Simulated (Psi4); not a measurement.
BaF₂, triplet, at a linear geometry (the free molecule is bent in its ground state; a higher spin typed on purpose: for a closed-shell molecule this is an excited state) (core potentials on Ba), with bond 3-1 at 1.25 times its length.

The Psi4 input:
```
memory 2 GB

molecule {
0 3
Ba   -0.00000000   -0.00000000   -0.00000000
F    -0.26440000    1.57390000   -1.38310000
F     0.33050000   -1.96737500    1.72887500
}

set {
  basis def2-svp
  reference uhf
  stability_analysis check
  scf_type pk
}

energy('scf')
print_variables()
```

What does this run give for the nuclear repulsion energy, number of basis functions, <S^2>, total energy, dipole moment?


| Item | Result |
|---|---|
| nuclear repulsion energy | 49.6132 Eh |
| number of basis functions | 58 |
| <S^2> | 2.003 |
| total energy | -223.7782 Eh |
| dipole moment | 4.62 D |

These values belong to the state on which the SCF converged, which isn't shown to be the lowest.
